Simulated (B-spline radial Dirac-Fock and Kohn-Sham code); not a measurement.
# Rf: L2-M23M23 lines in intermediate coupling

System: the Rf atom in the configuration [Rn] 5f14 6d2 7s2 (predicted ground configuration).

Input file task.json (cfg lists n, l and occupation; rrms is the nuclear radius in fm):

```json
{"items": [{
  "Z": 104,
  "q": 0,
  "cfg": [[1, 0, 2], [2, 0, 2], [2, 1, 6], [3, 0, 2], [3, 1, 6], [3, 2, 10], [4, 0, 2], [4, 1, 6], [4, 2, 10], [4, 3, 14], [5, 0, 2], [5, 1, 6], [5, 2, 10], [5, 3, 14], [6, 0, 2], [6, 1, 6], [6, 2, 2], [7, 0, 2]],
  "A": 267,
  "rrms": 5.9532,
  "do": ["binding", "quiet", "double"]
}]}
```

Launch: `python xray_run.py task.json out`

The computed values come from a radial atomic solver: Dirac-Fock (average of configuration) total-energy differences with a finite nucleus, the Breit interaction including its frequency dependence, and self-energy and vacuum-polarisation corrections. The two-hole levels come from diagonalising the Coulomb interaction among the jj configurations; intensities are independent-particle Coulomb rates. Kinetic energies are from the vacuum level. Correlation energy is missing from these numbers. Open outer shells are spectators and are not coupled to the holes.

```csv
kinetic energy (eV),J,leading jj holes (weight),leading LS term (weight),intensity (%)
14377.8,0,M2M2 (1.00),³P0 (0.66),31.7
16098.2,2,M2M3 (1.00),¹D2 (0.67),46.1
16112.0,1,M2M3 (1.00),³P1 (1.00),21.4
17786.4,0,M3M3 (1.00),¹S0 (0.66),0.4
17815.0,2,M3M3 (1.00),³P2 (0.67),0.4
```

The strongest line, by its leading LS label ¹D2, lies at 16098.2 eV. The mean weight of the leading component is 1.00 in jj and 0.73 in LS coupling, so jj labels describe these levels better.
